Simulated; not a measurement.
# Energy profile

The step: CH₅BO ([BH2][O][CH3]) + H₂S → BH₃S ([BH2][SH]) + CH₄O ([CH3][OH]) (still joined by a long B–O bond); bonds formed: B1–S7, O2–H6; bonds broken: H6–S7; bonds weakened to dative contacts: B1–O2 (atoms numbered as in the saddle structure below).

| atom | x (Å) | y (Å) | z (Å) |
| --- | --- | --- | --- |
| B1 | -0.9326 | 0.2013 | -0.4597 |
| O2 | 0.0740 | 0.0123 | 0.6470 |
| C3 | 0.7709 | -1.2166 | 0.6862 |
| H4 | -2.0277 | 0.5114 | -0.0844 |
| H5 | -0.8378 | -0.6139 | -1.3394 |
| H6 | 0.6148 | 1.0842 | -0.0298 |
| S7 | 0.0228 | 1.8762 | -1.1827 |
| H8 | 1.5046 | -1.1710 | 1.4922 |
| H9 | 0.0728 | -2.0339 | 0.8864 |
| H10 | 1.2796 | -1.4195 | -0.2630 |
| H11 | -0.5415 | 2.7696 | -0.3529 |

Electronic energies by CCSD(T) at an estimated basis limit (MP2 extrapolated from triple and quadruple zeta, plus CCSD(T) − MP2 in triple zeta), on PBE0-D4/def2-TZVP structures; CH$_{7}$BOS, closed shell; no counterpoise correction. Computed with an electronic-structure code (basis: def2-TZVPP and def2-QZVPP); correlated methods freeze the cores. Extrapolation: Hartree–Fock as exp(−7.88 √X), correlation as X^−2.97.

Question: Give the profile in kJ/mol, counted from the separated reactants. (An estimate is asked for; the value comes from the calculation.)

Answer: By the calculation:
```csv
point,kJ/mol
"separated: CH$_{5}$BO (linked as [BH2][O][CH3]; B1, O2, C3, H4, H5, H8, H9, H10; singlet) + H$_{2}$S (H6, S7, H11; singlet)",0.0
start structure,-6.5
saddle,84.2
end structure,7.9
"separated: BH$_{3}$S (linked as [BH2][SH]; B1, H4, H5, S7, H11; singlet) + CH$_{4}$O (linked as [CH3][OH]; O2, C3, H6, H8, H9, H10; singlet)",51.6
```

No T1 diagnostic of these runs exceeds 0.015.

For scale, one of the runs: CCSD(T)/def2-TZVPP, 233 basis functions, launched by `dft run in.yaml --threads 4 --pin off --events-out ev --progress --plain --max-ram 9574MiB`. The run took 110 s on 4 CPU threads of an Arm Neoverse V1 (shared host), with 4.2 GiB of host memory at its peak.
